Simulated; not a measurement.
CH3S, doublet, at a GFN2-xTB geometry.

Input for the program:
Input:
```yaml
crystal:
  periodic: [false, false, false]
  atoms:
    - {symbol: C, position_ang: [0.01437225, 1.10467196, 0.00732222]}
    - {symbol: S, position_ang: [-0.00894335, -0.68739846, -0.00455636]}
    - {symbol: H, position_ang: [1.04719307, 1.44329523, 0.02596812]}
    - {symbol: H, position_ang: [-0.50936900, 1.45780609, 0.89203890]}
    - {symbol: H, position_ang: [-0.48096403, 1.46924225, -0.88903858]}
basis:
  gaussian:
    orbitals: def2-SVP
hamiltonian:
  xc: hf
magnetization: {spin_polarized: true, initial_magnetization: 1}
```

What does this run give for the number of basis functions, <S^2>, total energy?


The number of basis functions comes out as 47. The <S^2> is 0.759. The total energy is -436.9626 Eh.
